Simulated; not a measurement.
Results of a calculation; reference values are marked as such.
Q: Neutral oganesson, 118 electrons, occupied as [Rn] 5f14 6d10 7s2 7p6 (a chosen configuration; the ground configuration is not known). Level of theory: non-relativistic Kohn-Sham, r2SCAN, spin-polarised, spherical densities, point nucleus; meta-GGA in the generalised Kohn-Sham scheme; relativity is left out, which matters for an element this heavy (a radial shooting solver on a logarithmic mesh with Libxc functionals). Some entries of the table are withheld. Estimate them.

| orbital | occ. | eigenvalue (hartree) | <r^2> (bohr^2) | <1/r> (bohr^-1) |
|---|---|---|---|---|
| 1s | 2 | -6194.823 | 0.0002186 | 117.4 |
| 2s | 2 | -1132.689 | 0.003297 | 28.14 |
| 2p | 6 | -1104.276 | 0.002407 | 28.19 |
| 3s | 2 | -312.1224 | (1) | 11.33 |
| 3p | 6 | -297.4972 | 0.01727 | 11.30 |
| 3d | 10 | -270.1692 | 0.01280 | 11.28 |
| 4s | 2 | -91.83468 | 0.07900 | 5.396 |
| 4p | 6 | -84.50080 | 0.07752 | (2) |
| 4d | 10 | -70.70783 | 0.07292 | 5.206 |
| 4f | 14 | -51.27796 | 0.06090 | (3) |
| 5s | 2 | -24.59266 | 0.2906 | 2.703 |
| 5p | 6 | -21.25571 | 0.3026 | 2.625 |
| 5d | 10 | -15.14285 | 0.3306 | 2.463 |
| 5f | 14 | -7.15004 | 0.3992 | 2.177 |
| 6s | 2 | -4.97735 | 1.156 | 1.288 |
| 6p | 6 | -3.75218 | 1.305 | (4) |
| 6d | 10 | -1.70082 | 1.806 | 1.021 |
| 7s | 2 | -0.56552 | 6.359 | (5) |
| 7p | 6 | -0.27911 | 8.829 | (6) |

A: 
(1) 3s <r^2> (bohr^2): 0.01915
(2) 4p <1/r> (bohr^-1): 5.328
(3) 4f <1/r> (bohr^-1): 5.037
(4) 6p <1/r> (bohr^-1): 1.207
(5) 7s <1/r> (bohr^-1): 0.5278
(6) 7p <1/r> (bohr^-1): 0.4470

Time and hardware: the run behind this took 0.34 s of wall time on one thread (processor not recorded).
